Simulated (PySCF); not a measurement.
# Ionisation energy of U⁸⁹⁺ by level of theory

U⁸⁹⁺ [He] 2s1 (2S) → U⁹⁰⁺ 1s2 (1S), as a difference of total energies. Calculation: PySCF 2.14, in an even-tempered Gaussian basis (20 s from 80 bohr⁻², ratio 2; 9 p from 120 bohr⁻², ratio 2.2; 6 d from 360 bohr⁻², ratio 2.2; 5 f from 550 bohr⁻², ratio 2.2; 5 g from 820 bohr⁻², ratio 2.2; 4 h from 1200 bohr⁻², ratio 2.2); the spin-free X2C one-electron Hamiltonian (Gaussian nucleus). The calculations carry no spin-orbit coupling.

| method | ionisation energy (eV) | difference from reference (eV) |
| --- | --- | --- |
| UHF | 32895.7 | +59.2 |
| MN15 | 32948.4 | +111.9 |
| M06 | 32892.4 | +55.9 |

Reference: 32836.5 ± 0.6 eV (theoretical estimate listed by NIST; NIST Atomic Spectra Database, ionization energies).

For this ion Breit and QED terms and the two-electron picture change, all absent here, outweigh the differences among the methods.
